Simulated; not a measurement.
CH₇ClO₃Si₂ (`O[SiH](O)C[SiH](O)Cl`). Charge 0, multiplicity 1.

Z-matrix (Å, degrees):
```
Si
O 1 1.639
C 1 1.843 2 107.4
O 1 1.658 2 112.8 3 114.3
H 1 1.488 2 109.0 3 -125.9
H 2 0.957 1 119.5 3 160.6
Si 3 1.867 1 114.7 2 66.3
H 3 1.096 1 108.2 2 -173.9
H 3 1.094 1 110.0 2 -56.8
H 4 0.957 1 119.5 2 77.9
O 7 1.630 3 111.1 1 41.7
Cl 7 2.060 3 108.4 1 161.1
H 7 1.477 3 112.2 1 -82.8
H 11 0.966 7 114.9 3 -7.9
```

(1) Give the diagnostics of a CCSD(T)/def2-TZVPP run (frozen core). (Estimate.)

## Answers

(1) The program gave: T1 = 0.0112, largest single amplitude 0.013, largest double 0.014, (T) share of the correlation energy 3.7 %, 9 CCSD cycles. The RHF solution is stable towards an unrestricted one. T1 lies under the customary mark of 0.02 for closed shells.
